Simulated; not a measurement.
Species: No IV. Configuration: [Rn] 5f13 (the NIST ground configuration).

Calculated with a radial shooting solver on a logarithmic mesh with Libxc functionals: scalar-relativistic Kohn-Sham, HCTH/407, spin-polarised, spherical densities, finite nucleus; open shells are filled with parallel spins first (spin-orbit coupling, left out, can overturn this in heavy ions); Fermi nuclear charge, rms radius 5.9 fm (estimated from 0.836 A^(1/3) + 0.57 fm).

Energy parts (eV):
total: -994779.73
kinetic: 1228954.47
electron-nucleus: -2570015.29
Hartree: 362304.04
exchange-correlation: -16022.96

Orbitals (lengths in bohr, moments of r in powers of bohr; r(90%) holds 90 % of the orbital's charge):
orbital,occ.,eigenvalue (eV),<r>,<1/r>,r(90%),<r^4>
1s up,1,-149928.5,0.01162,149.7,0.0218,1.107e-07
1s down,1,-149928.5,0.01162,149.7,0.0218,1.107e-07
2s up,1,-29255.00,0.04871,35.38,0.0765,0.00001432
2s down,1,-29254.99,0.04871,35.38,0.0765,0.00001432
2p up,3,-23307.42,0.04691,27.63,0.0770,0.00001472
2p down,3,-23307.41,0.04691,27.63,0.0770,0.00001472
3s up,1,-7646.618,0.1261,12.89,0.186,0.0005037
3s down,1,-7646.443,0.1261,12.89,0.186,0.0005037
3p up,3,-6032.719,0.1328,10.75,0.199,0.0006580
3p down,3,-6032.531,0.1328,10.75,0.199,0.0006579
3d up,5,-4850.623,0.1215,9.838,0.188,0.0005164
3d down,5,-4850.470,0.1215,9.838,0.188,0.0005164
4s up,1,-2081.800,0.2702,5.655,0.386,0.009667
4s down,1,-2081.681,0.2702,5.655,0.386,0.009667
4p up,3,-1556.551,0.2958,4.817,0.426,0.01427
4p down,3,-1556.446,0.2958,4.817,0.426,0.01427
4d up,5,-1105.826,0.3053,4.342,0.450,0.01743
4d down,5,-1105.708,0.3053,4.342,0.450,0.01743
4f up,7,-655.5636,0.2940,4.003,0.450,0.01724
4f down,7,-655.3882,0.2940,4.003,0.450,0.01723
5s up,1,-505.9964,0.5450,2.632,0.767,0.1537
5s down,1,-505.4763,0.5449,2.633,0.767,0.1535
5p up,3,-336.2322,0.6203,2.222,0.880,0.2646
5p down,3,-335.5860,0.6200,2.223,0.880,0.2642
5d up,5,-180.1298,0.7135,1.871,1.03,0.5003
5d down,5,-179.3970,0.7133,1.872,1.03,0.5001
5f up,7,-37.9583,0.9963,1.329,1.57,2.865
5f down,6,-37.2561,0.9999,1.326,1.58,2.942
6s up,1,-95.0562,1.189,1.121,1.69,3.565
6s down,1,-94.4376,1.191,1.119,1.69,3.593
6p up,3,-55.2737,1.496,0.8637,2.15,9.385
6p down,3,-54.8672,1.500,0.8605,2.16,9.516

The highest occupied level is 5f down at -37.256 eV. The spin density at the nucleus is -1.93 e/bohr^3 (1s 0.00, 2s -1.41, 3s -6.83, 4s 5.75, 5s -20.76, 6s 21.31). The electron density at the nucleus is 1.635e+07 e/bohr^3 (large components only). The density falls to 0.001 e/bohr^3 at r = 3.23 bohr.

The run behind this took 0.34 s (wall time) on one thread (processor not recorded).
